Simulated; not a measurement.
Polarisability of the radium ion Ra8+, [Hg], at imaginary frequency. Method: non-relativistic Kohn-Sham, LDA (Slater exchange, VWN5 correlation), spin-polarised, spherical densities, point nucleus; relativity is left out, which matters for an element this heavy; computed with a radial shooting solver on a logarithmic mesh with Libxc functionals. Response by self-consistent Sternheimer equations with the Hartree and adiabatic LDA kernel.

w (hartree)  alpha1(iw) (bohr^3)  alpha2(iw) (bohr^5)
0.00266                    4.831                7.545
0.0143                     4.829                7.544
0.0360                     4.819                7.540
0.0697                     4.787                7.529
0.118                      4.706                7.498
0.186                      4.536                7.431
0.280                      4.221                7.291
0.413                      3.718                7.016
0.605                      3.048                6.505
0.892                      2.327                5.633
1.35                       1.691                4.352
2.12                       1.174                2.867
3.59                      0.7161                1.567
6.94                      0.3176               0.6506
17.5                     0.08423               0.1436

Static values: alpha1 = 4.831 bohr^3 (0.7159 angstrom^3; uncoupled 9.184), alpha2 = 7.545 bohr^5, alpha3 = 27.54 bohr^7. C6 = 17.24, C8 = 172.5, triple-dipole C9 = 53.84 atomic units. One-pole (London) frequency 4 C6 / (3 alpha1^2) = 0.985 hartree, against 4.038 for minus the highest occupied eigenvalue. The dipole shielding factor is 0.909, as the force sum rule N/Z = 0.909 demands.

Cost: the run behind this took 1.8 s on one thread (processor not recorded).
